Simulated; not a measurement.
N, 7 electrons, occupied as [He] 2s2 2p3. All-electron calculation, scalar-relativistic Kohn-Sham, BLYP, spin-polarised, spherical densities, finite nucleus; open shells are filled with parallel spins first; Fermi nuclear charge, rms radius 2.5582 fm. Program: a radial shooting solver on a logarithmic mesh with Libxc functionals.

Normalised radial functions P(r) = r R(r), r in bohr:

```
   r/bohr * 1s up (the largest magnitude, 1.87, reaches the edge; | marks zero)
  0.01533 |             *
  0.01902 |                *
  0.02361 |                    *
   0.0293 |                        *
  0.03666 |                            *
   0.0455 |                                 *
  0.05647 |                                      *
  0.07009 |                                            *
  0.08698 |                                                *
    0.108 |                                                    *
    0.134 |                                                      *
   0.1676 |                                                      *
    0.208 |                                                   *
   0.2582 |                                             *
   0.3204 |                                     *
   0.3977 |                            *
   0.4936 |                   *
   0.6126 |           *
   0.7664 |     *
   0.9512 | *
    1.181 |*
    1.465 *
    1.818 *
    2.257 *
    2.801 *
    3.504 *
    4.349 *
    5.398 *
    6.699 *
```

1s up: eigenvalue -384.71 eV, 0 radial nodes, <r> = 0.230 bohr, 90 % of the charge inside 0.413 bohr.

Timing: the calculation behind this took 0.12 s of wall time on one thread (processor not recorded).
